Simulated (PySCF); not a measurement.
C9H8N2S, SMILES Cc1ccsc1-c1cncnc1.

The structure is a stationary point at B3LYP-D3(BJ)/def2-SVP. This is a generated structure with no PubChem entry under its InChIKey; it may be hypothetical. Other conformers were not sampled.

Vertical ionisation energy (IE) and electron affinity (EA) in eV. Rows of orbital energies are one-electron estimates. Where ΔSCF, EOM or ADC give a negative EA the extra electron is unbound and the value depends on the basis.

```json
[
 {"level": "−ε(HOMO), −ε(LUMO), M06-2X/def2-SVP (PySCF)", "IE": "…", "EA": "…"},
 {"level": "−ε(HOMO), −ε(LUMO), PBE/def2-SVP (PySCF)", "IE": "5.48", "EA": "2.29"}
]
```

Problem. Some entries are withheld; supply them. (The exact figures need the calculation; the answer reports its results.)

Solution. 
- −ε(HOMO), −ε(LUMO), M06-2X/def2-SVP (PySCF), IE: 7.66
- −ε(HOMO), −ε(LUMO), M06-2X/def2-SVP (PySCF), EA: 0.71
